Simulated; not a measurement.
Reactions of `[SiH3][SiH]1COC1`.

Isolated molecules relaxed with PBE0-D4/def2-TZVP; ΔE leaves out vibrations. CCSD(T)/CBS adds triple-zeta CCSD(T) − MP2 to the extrapolated MP2 energy (def2 sets, frozen cores). This one scheme is used for every species, atoms too. For atomizations the MP2-based limit and the directly extrapolated one differ by several kJ/mol either way, and by 10 to 25 for some Ge, Se and Sn compounds, so smaller differences from it don't rank the levels. Functionals use def2-TZVPP. No spin–orbit coupling; open shells (•) take unrestricted orbitals. Spin–orbit coupling would lower the free atoms: a little for C, O, Si. One conformer a species, not always the lowest.

```tsv
reaction	ωB97M-V (kcal/mol)	CCSD/CBS(def2) (kcal/mol)
`[SiH3][SiH]1COC1` → `C1OC[SiH2]1` + `[SiH2]`	55.0	55.6
`[SiH3][SiH]1COC1` → `COC1[SiH2][SiH2]1`	15.2	16.0
`[SiH3][SiH]1COC1` + H₂ → `C1OC[SiH2]1` + SiH₄	-5.5	-5.5
`[SiH3][SiH]1COC1` → 2 C• + 8 H• + O• + 2 Si•	1076.2	1059.3
`[SiH3][SiH]1COC1` → `CC(=O)[SiH2][SiH3]`	-19.4	-19.9
`[SiH3][SiH]1COC1` → `O/C=C/[SiH2][SiH3]`	-15.4	-16.5
`[SiH3][SiH]1COC1` + `C=CN[SiH2]Cl` → `C=CN([SiH3])[SiH2]Cl` + `C1OC[SiH2]1`	-9.1	-8.4
```

Q: Give the CCSD(T)/CBS values in the same order. (An estimate is asked.)

A: Computed: 57.1, 15.3, -4.1, 1074.1, -20.0, -16.5, -8.5 kcal/mol.

Largest T1 diagnostic: 0.015, for `CC(=O)[SiH2][SiH3]`.

Wall-clock times of runs on species here (2 to 14 atoms): PBE0-D4/def2-TZVPP single point (10 runs), 0.05 to 3.9 s each on 2 to 4 threads, plus one NVIDIA H100 GPU for one of the runs; PBE0-D4/def2-TZVP vibrational analysis (8 runs), 0.15 s to 3.8 min each on 2 to 4 threads. They ran on various AMD EPYC, Arm Neoverse and Intel Xeon processors (where recorded). Some hosts and some GPUs were shared, and the program was a development build.
